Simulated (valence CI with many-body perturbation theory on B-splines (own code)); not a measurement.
The numbers below are computed, except where a source is named.
# Energy levels of Rn⁵⁴⁺

Method: relativistic CI+MBPT: four valence electrons over a frozen Dirac-Fock core [Ar] 3d10, a basis of 11 s, 11 p, 10 d, 8 f, 5 g, 2 h functions for each j, with the one-electron correlation potential Σ1 (screened to all orders), the two-electron term Σ2, the three-electron term Σ3, Breit, model QED; selected single and double excitations, second order for the rest, scaled by the run's own slope (own B-spline code, finite nucleus).

No measured spectrum was set against this ion. As an estimate, large intervals hold to a few tenths of a per cent, small ones and those within an open d or f shell to about a per cent. Among the levels kept, up to 430 cm⁻¹ of a level comes from second order outside the variational space, and about a tenth of that is noise between levels of different J, which matters for small intervals.

Levels 1 to 45 of 182, with energies above the lowest level, (4s^2 4p1/2^2) J=0. "Leading %" is the weight of the configuration and term that name the level; weights of strongly mixed levels are sums over their largest components and can fall short. In the jj column 3d3/2^4 stands for four electrons in 3d with j = 3/2.

```
No.  Configuration  Term  J  E (eV)  Leading %                   Leading jj      g    Second component
  1        4s2.4p2    3P  0    0.00         69         4s^2 4p1/2^2 (100 %)            31 % 4s2.4p2 1S
  2        4s2.4p2    3P  1  210.33        100     4s^2 4p1/2 4p3/2 (100 %)  1.494                    
  3        4s2.4p2    1D  2  215.62         65      4s^2 4p1/2 4p3/2 (99 %)  1.167     35 % 4s2.4p2 3P
  4         4s.4p3   3P°  2  339.10         47      4s 4p1/2^2 4p3/2 (98 %)  1.531     27 % 4s.4p3 5S°
  5         4s.4p3   3D°  1  357.20         32      4s 4p1/2^2 4p3/2 (94 %)  1.096     28 % 4s.4p3 1P°
  6      4s2.4p.4d   3F°  2  406.31         75      4s^2 4p1/2 4d3/2 (99 %)  0.756  20 % 4s2.4p.4d 1D°
  7      4s2.4p.4d   3D°  1  429.80         50      4s^2 4p1/2 4d3/2 (94 %)  0.846  28 % 4s2.4p.4d 1P°
  8        4s2.4p2    3P  2  430.02         64          4s^2 4p3/2^2 (99 %)  1.318     35 % 4s2.4p2 1D
  9        4s2.4p2    1S  0  441.44         68          4s^2 4p3/2^2 (99 %)            31 % 4s2.4p2 3P
 10      4s2.4p.4d   3P°  2  463.06         46      4s^2 4p1/2 4d5/2 (97 %)  1.292  33 % 4s2.4p.4d 3D°
 11      4s2.4p.4d   3F°  3  464.20         51      4s^2 4p1/2 4d5/2 (98 %)  1.111  26 % 4s2.4p.4d 1F°
 12      4s.4p2.4d    3D  1  536.58         44      4s 4p1/2^2 4d3/2 (99 %)  0.448   38 % 4s.4p2.4d 5F
 13      4s.4p2.4d    3D  2  541.34         30      4s 4p1/2^2 4d3/2 (97 %)  1.133   19 % 4s.4p2.4d 5F
 14         4s.4p3   3D°  2  544.79         49      4s 4p1/2 4p3/2^2 (97 %)  1.545     46 % 4s.4p3 5S°
 15         4s.4p3   3D°  3  555.80         96      4s 4p1/2 4p3/2^2 (96 %)  1.319                    
 16         4s.4p3   3P°  0  562.88         95      4s 4p1/2 4p3/2^2 (95 %)          4 % 4s2.4p.4d 3P°
 17         4s.4p3   3P°  1  572.26         44      4s 4p1/2 4p3/2^2 (95 %)  1.295     20 % 4s.4p3 3D°
 18         4s.4p3   1D°  2  574.24         70      4s 4p1/2 4p3/2^2 (92 %)  1.084     15 % 4s.4p3 3D°
 19         4s.4p3   3S°  1  576.04         36      4s 4p1/2 4p3/2^2 (98 %)  1.349     23 % 4s.4p3 3D°
 20      4s.4p2.4d    3D  3  590.17         35      4s 4p1/2^2 4d5/2 (97 %)  1.346   19 % 4s.4p2.4d 5D
 21      4s.4p2.4d    3F  2  600.07         27      4s 4p1/2^2 4d5/2 (96 %)  1.031   22 % 4s.4p2.4d 1D
 22      4s2.4p.4d   3D°  2  636.63         49      4s^2 4p3/2 4d3/2 (91 %)  1.050  22 % 4s2.4p.4d 1D°
 23      4s2.4p.4d   3F°  3  638.91         46      4s^2 4p3/2 4d3/2 (96 %)  1.090  36 % 4s2.4p.4d 1F°
 24      4s2.4p.4d   3P°  1  638.96         55      4s^2 4p3/2 4d3/2 (95 %)  1.108  36 % 4s2.4p.4d 3D°
 25      4s2.4p.4d   3P°  0  639.06         95      4s^2 4p3/2 4d3/2 (95 %)             4 % 4s.4p3 3P°
 26      4s2.4p.4d   3F°  4  669.00         99      4s^2 4p3/2 4d5/2 (99 %)  1.243                    
 27      4s2.4p.4d   3P°  2  675.12         44      4s^2 4p3/2 4d5/2 (96 %)  1.240  40 % 4s2.4p.4d 1D°
 28      4s2.4p.4f    3G  3  675.22         71      4s^2 4p1/2 4f5/2 (97 %)  0.820   19 % 4s2.4p.4f 1F
 29      4s2.4p.4f    3F  2  682.75         46      4s^2 4p1/2 4f5/2 (97 %)  0.875   30 % 4s2.4p.4f 1D
 30      4s2.4p.4d   3D°  3  690.88         61      4s^2 4p3/2 4d5/2 (96 %)  1.201  37 % 4s2.4p.4d 1F°
 31      4s2.4p.4f    3D  3  693.34         51      4s^2 4p1/2 4f7/2 (97 %)  1.196   30 % 4s2.4p.4f 3F
 32      4s2.4p.4f    3G  4  693.60         42      4s^2 4p1/2 4f7/2 (97 %)  1.081   29 % 4s2.4p.4f 1G
 33      4s2.4p.4d   1P°  1  694.80         63      4s^2 4p3/2 4d5/2 (97 %)  1.070  24 % 4s2.4p.4d 3P°
 34            4p4    3P  2  702.28         59       4p1/2^2 4p3/2^2 (87 %)  1.301         28 % 4p4 1D
 35            4p4    1S  0  712.11         56       4p1/2^2 4p3/2^2 (87 %)                31 % 4p4 3P
 36      4s.4p2.4d    5D  0  735.76         82  4s 4p1/2 4p3/2 4d3/2 (96 %)          14 % 4s.4p2.4d 3P
 37      4s.4p2.4d    5D  1  736.04         52  4s 4p1/2 4p3/2 4d3/2 (99 %)  1.139   22 % 4s.4p2.4d 5F
 38      4s.4p2.4d    5F  2  736.70         44  4s 4p1/2 4p3/2 4d3/2 (95 %)  1.088   15 % 4s.4p2.4d 3F
 39      4s.4p2.4d    5F  3  740.26         43  4s 4p1/2 4p3/2 4d3/2 (96 %)  1.137   35 % 4s.4p2.4d 3F
 40      4s.4p2.4d    3G  4  750.60         30  4s 4p1/2 4p3/2 4d3/2 (93 %)  1.169   21 % 4s.4p2.4d 5F
 41      4s.4p2.4d    3F  2  759.23         65  4s 4p1/2 4p3/2 4d3/2 (92 %)  0.916    9 % 4s.4p2.4d 3P
 42      4s.4p2.4d    3D  3  763.37         31  4s 4p1/2 4p3/2 4d3/2 (91 %)  1.283   17 % 4s.4p2.4d 5P
 43      4s.4p2.4d    3P  1  764.19         23  4s 4p1/2 4p3/2 4d3/2 (97 %)  1.439   20 % 4s.4p2.4d 5P
 44      4s.4p2.4d    3D  2  765.01         29  4s 4p1/2 4p3/2 4d3/2 (93 %)  1.391   21 % 4s.4p2.4d 5P
 45      4s.4p2.4d    3D  1  767.13         39  4s 4p1/2 4p3/2 4d3/2 (96 %)  1.083   18 % 4s.4p2.4d 5P
```

The ionisation energy to 4s2.4p 2P°_1/2 of the next ion comes out as 3435 eV (NIST: 3433 ± 5 eV (theoretical)). All 182 levels together are meant to be complete up to 1071.59 eV.

A run of the calculation behind this took 2.9 min (wall time) on one thread of Arm Neoverse V1. The host was shared with other jobs.
